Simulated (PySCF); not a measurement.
Members of one family of related compounds. Method: TDDFT CAM-B3LYP/def2-SVPD, vertical, gas phase, core orbitals frozen in the response in PySCF 2.14.0, density-fitted response routines. Geometries: GFN2-xTB; one conformer of each isolated species. Triplets are in the Tamm–Dancoff approximation. 'Strongest' means the level of largest summed f among the lowest 8 singlets; it needn't be the same kind of state in each.

Question: Rank by computed LUMO energy, highest first.
A. `COC[SiH2][SiH2]C#N`
B. `COC[SiH2][SiH2]Cl`
C. `COC[SiH2][SiH2]C=O`
D. `COC[SiH2][SiH2]CCl`

Answer: D (0.77 eV), B (0.54 eV), A (0.39 eV), C (-0.04 eV).

```json
{"SMILES": "COC[SiH2][SiH2]CCl", "LUMO (eV)": "0.77", "f (strongest)": "0.10", "S1 (eV)": "6.73", "HOMO (eV)": "-9.10", "first f ≥ 0.01 (nm)": "184", "S1 mainly": "H→L (49%)"}
{"SMILES": "COC[SiH2][SiH2]Cl", "LUMO (eV)": "0.54", "f (strongest)": "0.10", "S1 (eV)": "6.54", "HOMO (eV)": "-9.26", "first f ≥ 0.01 (nm)": "189", "S1 mainly": "H-1→L (87%)"}
{"SMILES": "COC[SiH2][SiH2]C#N", "LUMO (eV)": "0.39", "f (strongest)": "0.05", "S1 (eV)": "6.90", "HOMO (eV)": "-9.41", "first f ≥ 0.01 (nm)": "177", "S1 mainly": "H→L (53%)"}
{"SMILES": "COC[SiH2][SiH2]C=O", "LUMO (eV)": "-0.04", "f (strongest)": "0.09", "S1 (eV)": "3.46", "HOMO (eV)": "-8.19", "first f ≥ 0.01 (nm)": "209", "S1 mainly": "H→L (91%)"}
```

H and L stand for HOMO and LUMO.

- `COC[SiH2][SiH2]CCl`: Löwdin shares by element: HOMO chlorine 41%, carbon 20% or more, silicon 12% or more, oxygen 11% (atoms not listed hold the other 16%); LUMO silicon 41%, chlorine 10%, hydrogen 8% or more (atoms not listed hold the other 42%).
- `COC[SiH2][SiH2]Cl`: Löwdin shares by element: HOMO oxygen 58%, carbon 20%, hydrogen 5% or more (atoms not listed hold the other 16%); LUMO silicon 46%, chlorine 22%, hydrogen 6% or more (atoms not listed hold the other 26%).
- `COC[SiH2][SiH2]C#N`: Löwdin shares by element: HOMO oxygen 58%, carbon 20% or more, hydrogen 5% or more (atoms not listed hold the other 17%); LUMO silicon 48%, carbon 14% or more, nitrogen 12% (atoms not listed hold the other 26%).
- `COC[SiH2][SiH2]C=O`: Löwdin shares by element: HOMO oxygen 49% or more, carbon 21% or more, silicon 13% or more, hydrogen 9% or more; LUMO carbon 37% or more, oxygen 27% or more, silicon 13% or more, hydrogen 6% or more (atoms not listed hold the other 18%).

Run times: 4 timed runs behind this (TDDFT CAM-B3LYP/def2-SVPD; inputs of 15 to 18 atoms) took 77 s to 2.2 min of wall time each, on one thread of Arm Neoverse N1. The hosts were shared, so the times are rough.
